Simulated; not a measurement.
The same group exchange along the group B, Al, Ga, In.

Program: an electronic-structure code. Geometries: PBE0-D4/def2-TZVP. ΔE: electronic, gas phase. CBS: MP2 limit from def2 TZ/QZ plus the TZ coupled-cluster correction, frozen cores. This one scheme is used for every species. DFT in def2-TZVPP. Elements past krypton have def2 core potentials. For Ga, In outer-core shells are correlated without core-valence functions, which leaves a few kJ/mol of doubt a bond. Scalar relativity is left out up to krypton.

| reaction | ωB97X-V (kJ/mol) | HF/CBS(def2) (kJ/mol) | r2SCAN-D4 (kJ/mol) | CCSD(T)/CBS(def2) (kJ/mol) |
| --- | --- | --- | --- | --- |
| `FB(F)Cl` + `C#C` → `C#CB(F)F` + HCl | 36 | 35 | 35 | 33 |
| `[F][Al]([F])[Cl]` + `C#C` → `C#[C][Al]([F])[F]` + HCl | 92 | 99 | 92 | 91 |
| `[F][Ga]([F])[Cl]` + `C#C` → `C#[C][Ga]([F])[F]` + HCl | 69 | 79 | 70 | 64 |
| `[F][In]([F])[Cl]` + `C#C` → `C#[C][In]([F])[F]` + HCl | 75 | 87 | 79 | 72 |

Largest T1 diagnostic: 0.017, for `C#[C][In]([F])[F]`.

Wall-clock times of runs on species here: PBE0-D4/def2-TZVP vibrational analysis (10 runs), 1.5 to 80 s each. They ran on 2 to 4 threads of AMD EPYC 7R13 or Arm Neoverse V1 (where recorded). Some shared hosts; development build.
